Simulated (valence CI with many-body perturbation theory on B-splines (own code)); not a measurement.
**Bh²⁶⁺: calculated level list**

Calculated by relativistic CI+MBPT: three valence electrons over a frozen Dirac-Fock core [Xe] 4f14 5d10, a basis of 7 s, 7 p, 7 d, 7 f, 4 g, 2 h functions for each j, with the one-electron correlation potential Σ1, the two-electron term Σ2, the three-electron term Σ3, Breit, model QED; selected CI, second order for the rest, scaled by the run's own slope (own B-spline code, finite nucleus).

The last digits are not significant, and no measured levels were compared; by estimate large intervals hold to a few tenths of a per cent, small ones and those within an open d or f shell to about a per cent. Excitations out of the core, of the other parity, are not computed and may begin above about 142 eV (a cautious bound); beyond it only levels of the ground parity were kept, without lifetimes. The start configuration was taken from a lighter ion of the sequence.

Levels 91 to 135 of 191, with energies above the lowest level, (5f5/2^2 6s) J=7/2. "Leading %" is the weight of the configuration and term that name the level; weights of strongly mixed levels are sums over their largest components and can fall short. In the jj column 3d3/2^4 stands for four electrons in 3d with j = 3/2. Lifetimes count E1, E2, E3, M1 and M2 decay at the calculated energies, and are blank where another channel may lead or the interval is too uncertain; long ones can be off by a factor of two.

```tsv
No.	Configuration	Term	J	E (cm⁻¹)	Leading %	Second component	Lifetime	Leading jj
91	5f2.6p	4P°	1/2	432510	47	29 % 5f2.6p 4D°	72.5 ps	5f5/2 5f7/2 6p1/2 (100 %)
92	5f2.6p	2F°	5/2	434330	28	18 % 5f2.6p 2D°	67.9 ps	5f5/2 5f7/2 6p1/2 (96 %)
93	5f2.6p	4D°	3/2	447140	39	28 % 5f2.6p 2P°	66.5 ps	5f5/2 5f7/2 6p1/2 (98 %)
94	5f2.6p	2F°	7/2	460700	33	32 % 5f2.6p 4D°	68.3 ps	5f7/2^2 6p1/2 (100 %)
95	5f2.6p	2H°	11/2	461630	40	24 % 5f2.6p 4G°	68.5 ps	5f7/2^2 6p1/2 (80 %)
96	5f2.6p	2G°	9/2	466580	35	29 % 5f2.6p 2H°	68.6 ps	5f7/2^2 6p1/2 (99 %)
97	5f2.6p	2I°	13/2	467910	36	30 % 5f2.6p 2K°	68.5 ps	5f7/2^2 6p1/2 (89 %)
98	5f2.6p	2P°	3/2	483920	30	22 % 5f2.6p 2D°	67.9 ps	5f7/2^2 6p1/2 (97 %)
99	5f2.6p	2F°	5/2	487020	37	30 % 5f2.6p 2D°	68.6 ps	5f7/2^2 6p1/2 (98 %)
100	5f2.6p	2P°	1/2	532670	82	12 % 5f2.6p 4D°	67.3 ps	5f7/2^2 6p1/2 (92 %)
101	6s.6p2	4P	1/2	723240	52	30 % 6s.6p2 2S	82.5 ps	6s 6p1/2^2 (99 %)
102	5f.6p2	2F°	5/2	728780	40	30 % 5f.6p2 4G°	28.5 ps	5f5/2 6p1/2^2 (99 %)
103	5f.6p2	2F°	7/2	784350	36	17 % 5f.6p2 4D°	27.9 ps	5f7/2 6p1/2^2 (99 %)
104	5f.6s.6p	4F	7/2	823760	41	26 % 5f.6s.6p 4G	468 ps	5f5/2 6s 6p3/2 (99 %)
105	5f.6s.6p	4F	5/2	825370	48	22 % 5f.6s.6p 4D	109 ps	5f5/2 6s 6p3/2 (100 %)
106	5f2.6p	4H°	7/2	827120	36	21 % 5f2.6p 2G°	5.22 ps	5f5/2^2 6p3/2 (99 %)
107	5f2.6p	2H°	9/2	829500	32	32 % 5f2.6p 4H°	5.32 ps	5f5/2^2 6p3/2 (97 %)
108	5f.6s.6p	4D	3/2	832080	60	32 % 5f.6s.6p 4F	180 ps	5f5/2 6s 6p3/2 (100 %)
109	5f.6s.6p	4G	9/2	837440	50	35 % 5f.6s.6p 2G	19.2 ns	5f5/2 6s 6p3/2 (92 %)
110	5f.6s.6p	4D	1/2	838000	100		51.6 ns	5f5/2 6s 6p3/2 (100 %)
111	5f2.6p	4G°	5/2	840480	73	19 % 5f2.6p 2F°	5.00 ps	5f5/2^2 6p3/2 (99 %)
112	5f2.6p	2I°	11/2	840850	35	32 % 5f2.6p 4I°	5.48 ps	5f5/2^2 6p3/2 (96 %)
113	5f2.6p	4D°	1/2	843100	69	27 % 5f2.6p 2P°	5.08 ps	5f5/2^2 6p3/2 (97 %)
114	5f2.6p	4F°	3/2	843280	30	25 % 5f2.6p 4D°	5.30 ps	5f5/2^2 6p3/2 (94 %)
115	5f2.6p	4G°	7/2	853900	28	24 % 5f2.6p 2G°	5.33 ps	5f5/2^2 6p3/2 (94 %)
116	5f2.6p	4F°	5/2	855880	37	13 % 5f2.6p 2D°	5.20 ps	5f5/2^2 6p3/2 (89 %)
117	6s2.6p	2P°	3/2	859960	89		61.4 ps	6s^2 6p3/2 (89 %)
118	5f.6s.6p	2F	5/2	861780	64	20 % 5f.6s.6p 4D	3.89 ps	5f5/2 6s 6p3/2 (90 %)
119	5f.6s.6p	2G	7/2	873030	66	19 % 5f.6s.6p 2F	3.73 ps	5f5/2 6s 6p3/2 (94 %)
120	5f2.6p	4G°	9/2	874900	41	30 % 5f2.6p 2H°	5.28 ps	5f5/2 5f7/2 6p3/2 (99 %)
121	5f2.6p	4H°	11/2	875960	39	28 % 5f2.6p 2H°	5.37 ps	5f5/2 5f7/2 6p3/2 (97 %)
122	5f.6s.6p	4G	11/2	877470	100		64.3 ns	5f7/2 6s 6p3/2 (100 %)
123	5f.6s.6p	2D	3/2	877670	66	18 % 5f.6s.6p 4D	3.72 ps	5f5/2 6s 6p3/2 (91 %)
124	5f.6s.6p	2F	7/2	878670	31	31 % 5f.6s.6p 4D	57.4 ps	5f7/2 6s 6p3/2 (95 %)
125	5f.6s.6p	4F	9/2	878980	51	46 % 5f.6s.6p 2G	218 ps	5f7/2 6s 6p3/2 (93 %)
126	5f2.6p	4I°	13/2	882020	68	16 % 5f2.6p 2I°	5.42 ps	5f5/2 5f7/2 6p3/2 (97 %)
127	5f2.6p	4D°	3/2	885050	57	35 % 5f2.6p 2D°	5.25 ps	5f5/2 5f7/2 6p3/2 (87 %)
128	5f2.6p	4G°	7/2	885630	39	25 % 5f2.6p 4F°	5.18 ps	5f5/2 5f7/2 6p3/2 (99 %)
129	5f2.6p	4G°	11/2	887400	39	26 % 5f2.6p 2I°	5.41 ps	5f5/2 5f7/2 6p3/2 (93 %)
130	5f2.6p	2F°	7/2	887450	32	20 % 5f2.6p 2G°	5.27 ps	5f5/2 5f7/2 6p3/2 (97 %)
131	5f2.6p	2F°	5/2	889500	36	31 % 5f2.6p 4D°	5.15 ps	5f5/2 5f7/2 6p3/2 (99 %)
132	5f2.6p	4F°	9/2	889730	27	24 % 5f2.6p 2G°	5.25 ps	5f5/2 5f7/2 6p3/2 (98 %)
133	5f.6s.6p	2F	5/2	889930	42	38 % 5f.6s.6p 2D	32.7 ps	5f7/2 6s 6p3/2 (91 %)
134	5f2.6p	4P°	3/2	892790	30	26 % 5f2.6p 4S°	5.41 ps	5f5/2^2 6p3/2 (57 %)
135	5f2.6p	2G°	9/2	893120	44	34 % 5f2.6p 4G°	5.38 ps	5f5/2 5f7/2 6p3/2 (97 %)
```

Where two levels of one J and parity lie close, their mixing, g and order are uncertain.

Run time: the run behind this took 2 min of wall time on one thread of Intel Xeon at 2.3 GHz. The host was shared with other jobs.
